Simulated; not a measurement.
# Molecular dynamics of C2H9ClOSi

input.yaml

```yaml
crystal:
  periodic: [false, false, false]
  atoms:
    - { symbol: Si, position_ang: [-0.9848, 0.426, 0.6711] }
    - { symbol: C, position_ang: [0.5909, -0.6632, -0.3679] }
    - { symbol: C, position_ang: [0.7852, 0.1303, -1.6491] }
    - { symbol: H, position_ang: [-1.9374, 0.0751, -0.3937] }
    - { symbol: H, position_ang: [-0.871, 1.8715, 0.609] }
    - { symbol: O, position_ang: [-1.7362, -0.4739, 1.774] }
    - { symbol: H, position_ang: [0.8177, -0.0156, 0.8416] }
    - { symbol: Cl, position_ang: [0.7828, 0.8082, 2.3916] }
    - { symbol: H, position_ang: [-0.0846, -1.5043, -0.4991] }
    - { symbol: H, position_ang: [1.5526, -1.1401, -0.1255] }
    - { symbol: H, position_ang: [1.4242, 0.9943, -1.4752] }
    - { symbol: H, position_ang: [1.2559, -0.4881, -2.4141] }
    - { symbol: H, position_ang: [-0.1622, 0.4882, -2.0433] }
    - { symbol: H, position_ang: [-1.433, -0.5085, 2.6806] }
magnetization:
  spin_polarized: true
basis:
  gaussian: { orbitals: STO-3G }
hamiltonian:
  xc: revpbe
  dispersion: d4
md:
  timestep: 0.5
  n_steps: 150
  ensemble: nve
  temperature: 100.0
  initial_velocities: maxwell_boltzmann
  seed: 574755
```

Run as:

```bash
$ dft run input.yaml --threads 1 --pin off --max-ram 2048MiB --backend cpu --events-out ev --progress --plain --runs-dir out
```

It starts from a rough guess of a transition structure, not a stationary point.

Output, in part (step lines, the closing report, with atoms numbered from 0):

```
md step     0: t =     0.00 fs  T =   100.0 K  F+E_penalty+E_count = -24379.76712194 eV  E_kin = 0.155112 eV  conserved = -24379.61200994 eV  (24 SCF iters)
[... lines left out ...]
Total energy: -24382.94515702 eV, -896.0567071665 hartree
Atom 0 at    -1.426667     0.735604     1.474710 Å, force    -0.562365     0.424932    -2.325358 eV/Å
Atom 1 at     2.208038    -1.206030    -1.307537 Å, force    -0.870553    -1.013712    -3.059284 eV/Å
Atom 2 at     1.346140    -0.021949    -1.956507 Å, force    -0.071438    -1.168683     0.901315 eV/Å
Atom 3 at    -1.688761     0.157378     0.099785 Å, force     0.873559     0.659602     0.763879 eV/Å
Atom 4 at    -1.748385     2.155705     1.528026 Å, force    -0.305700     0.182523     0.097886 eV/Å
Atom 5 at    -2.414942    -0.329655     2.254405 Å, force    -0.810296    -1.634534     0.249091 eV/Å
Atom 6 at     2.652582    -0.853437    -0.407259 Å, force     0.738526     0.574114     1.680763 eV/Å
Atom 7 at     0.594106     0.767384     2.022336 Å, force     0.786827    -0.296345     0.198809 eV/Å
Atom 8 at     1.543118    -2.101588    -1.073276 Å, force     0.674478     0.904160    -0.255626 eV/Å
Atom 9 at     3.047436    -1.552276    -2.010236 Å, force    -1.041220     0.402591     0.806231 eV/Å
Atom 10 at     1.958311     0.899662    -2.044784 Å, force    -0.206213    -0.030227     0.072493 eV/Å
Atom 11 at     0.883808    -0.262201    -2.940129 Å, force     0.466057    -0.201731     0.044936 eV/Å
Atom 12 at     0.487861     0.116262    -1.256916 Å, force     0.292171     0.550892    -0.157892 eV/Å
Atom 13 at    -2.806558     0.015115     3.115708 Å, force     0.036167     0.646418     0.982757 eV/Å
Dipole moment:    -0.601815     0.140898     0.140490 e Å
```

The steps, from the saved trajectory:

| time (fs) | T (K) | potential energy less start (eV) | conserved less start (meV/atom) |
| --- | --- | --- | --- |
| 0.0 | 100 | 0.000 | 0.00 |
| 2.5 | 229 | -0.204 | -0.30 |
| 5.0 | 225 | -0.195 | -0.06 |
| 7.5 | 419 | -0.500 | -0.31 |
| 10.0 | 380 | -0.436 | -0.08 |
| 12.5 | 396 | -0.462 | -0.24 |
| 15.0 | 306 | -0.320 | -0.04 |
| 17.5 | 485 | -0.602 | -0.27 |
| 20.0 | 538 | -0.681 | -0.07 |
| 22.5 | 698 | -0.931 | -0.23 |
| 25.0 | 761 | -1.027 | -0.13 |
| 27.5 | 957 | -1.335 | -0.33 |
| 30.0 | 1025 | -1.437 | -0.12 |
| 32.5 | 1168 | -1.659 | -0.22 |
| 35.0 | 1217 | -1.735 | -0.15 |
| 37.5 | 1346 | -1.937 | -0.27 |
| 40.0 | 1456 | -2.106 | -0.21 |
| 42.5 | 1593 | -2.317 | -0.16 |
| 45.0 | 1755 | -2.571 | -0.22 |
| 47.5 | 1823 | -2.675 | -0.19 |
| 50.0 | 1885 | -2.773 | -0.26 |
| 52.5 | 1899 | -2.793 | -0.16 |
| 55.0 | 1944 | -2.863 | -0.23 |
| 57.5 | 1922 | -2.828 | -0.17 |
| 60.0 | 1890 | -2.779 | -0.22 |
| 62.5 | 1828 | -2.683 | -0.13 |
| 65.0 | 1912 | -2.813 | -0.21 |
| 67.5 | 2047 | -3.023 | -0.17 |
| 70.0 | 2183 | -3.235 | -0.23 |
| 72.5 | 2190 | -3.245 | -0.21 |
| 75.0 | 2146 | -3.178 | -0.27 |

The run went to its last step. The conserved energy stayed within 0.34 meV per atom of its start (net change -0.27 meV per atom), so the integration is sound. The system heated up, since it started high on the potential surface and ran downhill. A run of 0.075 ps of so small a system gives no equilibrium averages. The orbitals stay closed-shell, which can raise the energy where a bond breaks towards radicals; this wasn't checked here. Limits of this set-up: minimal basis.

The step under study would form Si1–Cl8, C2–H7 and break Si1–C2, H7–Cl8. These pairs go: Si1–Cl8 2.50 → 2.09 Å, C2–H7 1.39 → 1.06 Å, Si1–C2 2.18 → 4.97 Å, H7–Cl8 1.76 → 3.57 Å. In the last frame they stand as after the step (other bonds may differ from the relaxed reactants and products). It ends as C2H6 + ClH3OSi. Pairs count as bonded within 1.25 times the sum of covalent radii (0.12 Å more for H–H).

Last frame:

```xyz
14
Properties=species:S:1:pos:R:3
Si -1.427 0.736 1.475
C 2.208 -1.206 -1.308
C 1.346 -0.022 -1.956
H -1.689 0.157 0.100
H -1.748 2.156 1.528
O -2.415 -0.330 2.254
H 2.653 -0.853 -0.407
Cl 0.594 0.767 2.022
H 1.543 -2.102 -1.073
H 3.047 -1.552 -2.010
H 1.958 0.900 -2.045
H 0.884 -0.262 -2.940
H 0.488 0.116 -1.257
H -2.807 0.015 3.116
```

Time of the run: 5.4 min on 1 thread of Intel(R) Xeon(R) 6975P-C (Granite Rapids), with other jobs on the host, peak memory 0.15 GiB.
